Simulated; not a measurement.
Coupled-cluster diagnostics for Ag(CO)(OMe) (C₂H₃AgO₂).

Geometry of the singlet (B3LYP-D4/def2-SVP):

```xyz
8

Ag   -0.708   -0.192   -1.072
C    -1.365    0.330   -2.865
O    -1.713    0.672   -3.888
O    -0.103   -0.780    0.701
C     0.773   -0.143    1.572
H     1.798   -0.009    1.158
H     0.889   -0.743    2.499
H     0.430    0.866    1.895
```

In the def2 sets Ag takes a core potential; there is no spin–orbit coupling. Correlated methods freeze 4 core orbitals; core or outer-core shells of Ag are correlated, in sets that lack core-valence functions.

Task: Estimate the CCSD(T) correlation energy, the shares of MP2 and (T), T1 and the reference's ⟨S²⟩ for: charge 0, singlet, own geometry in def2-TZVP; and the rough time on 4 threads of Arm Neoverse V2 on a shared host.

Result: 
```tsv
state	basis	correlation (eV)	MP2 share (%)	(T) share (%)	T1	⟨S²⟩ (pure)	wall time
charge 0, singlet, own geometry	def2-TZVP	-35.759	98.2	3.7	0.021	0.00 (0.00)	1.8 min
```
Customary marks for T1 are 0.02 (closed shells), 0.045 (open shells) and about 0.05 (3d metals). T1 exceeds 0.02 in 1 of 1 rows and 0.045 in 0; the higher it lies, the less the single-reference result can be trusted.
